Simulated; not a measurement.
He+, configuration 1s1. Method: non-relativistic Kohn-Sham, LDA (Slater exchange, Perdew-Wang correlation), spin-polarised, spherical densities, point nucleus; open shells are filled with parallel spins first; computed with a radial shooting solver on a logarithmic mesh with Libxc functionals.

Normalised radial functions P(r) = r R(r), r in bohr:

r	1s up
0.03394	0.1766
0.0428	0.2188
0.05355	0.2679
0.06753	0.3285
0.08449	0.3973
0.1066	0.4793
0.1344	0.5716
0.1681	0.6682
0.212	0.7717
0.2652	0.8677
0.3345	0.9527
0.4185	1.0083
0.5278	1.0239
0.6656	0.9842
0.8327	0.8878
1.05	0.7337
1.314	0.5519
1.657	0.3607
2.073	0.2046
2.614	0.0929

1s up: eigenvalue -41.101 eV, 0 radial nodes, <r> = 0.772 bohr, 90 % of the charge inside 1.38 bohr.

Time and hardware: the run behind this took 0.02 s (wall time) on one thread (processor not recorded).
